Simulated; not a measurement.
Results of a calculation; reference values are marked as such.
Cn I, 112 electrons, occupied as [Rn] 5f14 6d10 7s2 (a chosen configuration; the ground configuration is not known).

Code: a radial shooting solver on a logarithmic mesh with Libxc functionals. Model: Dirac Kohn-Sham, PBE, spin-unpolarised, spherical densities, finite nucleus; Fermi nuclear charge, rms radius 6.07 fm (estimated from 0.836 A^(1/3) + 0.57 fm).

Energy parts (eV):
part                       energy
total                 -1288622.37
kinetic                1838852.94
electron-nucleus      -3568384.44
Hartree                 460046.11
exchange-correlation    -19136.98

Orbitals (lengths in bohr, moments of r in powers of bohr):
| orbital | occ. | eigenvalue (eV) | <r> | <r^4> | <r^2> | small-component weight |
|---|---|---|---|---|---|---|
| 1s1/2 | 2 | -191334.8 | 0.009826 | 6.254e-08 | 0.0001411 | 2.06e-01 |
| 2s1/2 | 2 | -38862.67 | 0.04028 | 7.492e-06 | 0.002001 | 5.08e-02 |
| 2p1/2 | 2 | -37902.27 | 0.03121 | 3.885e-06 | 0.001285 | 5.16e-02 |
| 2p3/2 | 4 | -27061.68 | 0.04461 | 0.00001173 | 0.002433 | 3.89e-02 |
| 3s1/2 | 2 | -10401.66 | 0.1068 | 0.0002704 | 0.01324 | 1.79e-02 |
| 3p1/2 | 2 | -9921.243 | 0.09862 | 0.0002172 | 0.01153 | 1.80e-02 |
| 3p3/2 | 4 | -7301.993 | 0.1225 | 0.0004808 | 0.01750 | 1.42e-02 |
| 3d3/2 | 4 | -6537.998 | 0.1044 | 0.0002891 | 0.01281 | 1.41e-02 |
| 3d5/2 | 6 | -6090.332 | 0.1109 | 0.0003533 | 0.01432 | 1.33e-02 |
| 4s1/2 | 2 | -2962.770 | 0.2292 | 0.005082 | 0.05958 | 6.96e-03 |
| 4p1/2 | 2 | -2725.714 | 0.2246 | 0.004879 | 0.05769 | 6.89e-03 |
| 4p3/2 | 4 | -1980.188 | 0.2681 | 0.009654 | 0.08175 | 5.44e-03 |
| 4d3/2 | 4 | -1608.947 | 0.2595 | 0.009142 | 0.07759 | 5.21e-03 |
| 4d5/2 | 6 | -1488.501 | 0.2710 | 0.01077 | 0.08442 | 4.91e-03 |
| 4f5/2 | 6 | -1001.313 | 0.2503 | 0.008819 | 0.07232 | 4.55e-03 |
| 4f7/2 | 8 | -965.9063 | 0.2557 | 0.009514 | 0.07532 | 4.43e-03 |
| 5s1/2 | 2 | -762.5407 | 0.4539 | 0.07390 | 0.2308 | 2.63e-03 |
| 5p1/2 | 2 | -656.3185 | 0.4610 | 0.08049 | 0.2391 | 2.53e-03 |
| 5p3/2 | 4 | -443.3722 | 0.5467 | 0.1583 | 0.3355 | 1.93e-03 |
| 5d3/2 | 4 | -288.0240 | 0.5783 | 0.2102 | 0.3790 | 1.69e-03 |
| 5d5/2 | 6 | -257.8738 | 0.6040 | 0.2500 | 0.4132 | 1.57e-03 |
| 5f5/2 | 6 | -75.1005 | 0.7031 | 0.5541 | 0.5751 | 1.14e-03 |
| 5f7/2 | 8 | -68.7861 | 0.7201 | 0.6137 | 0.6036 | 1.09e-03 |
| 6s1/2 | 2 | -134.4054 | 0.9308 | 1.308 | 0.9656 | 7.76e-04 |
| 6p1/2 | 2 | -96.2685 | 0.9940 | 1.758 | 1.106 | 6.81e-04 |
| 6p3/2 | 4 | -52.4716 | 1.232 | 4.267 | 1.704 | 4.49e-04 |
| 6d3/2 | 4 | -10.1537 | 1.666 | 18.93 | 3.240 | 2.45e-04 |
| 6d5/2 | 6 | -6.9807 | 1.826 | 29.62 | 3.940 | 2.05e-04 |
| 7s1/2 | 2 | -9.3245 | 2.463 | 76.50 | 6.904 | 1.06e-04 |
| 7p1/2 | 0 | -2.7093 | 3.343 | 326.3 | 13.20 | 5.43e-05 |

The highest occupied level is 6d5/2 at -6.981 eV. Summed over all electrons, <r^2> = 78.61 bohr^2, which gives a Langevin (diamagnetic) susceptibility term of -62.3 x 10^-6 cm^3/mol. The electron density at the nucleus is 3.499e+07 e/bohr^3.

Run time: the run behind this needed 0.27 s of wall time on one thread (processor not recorded).
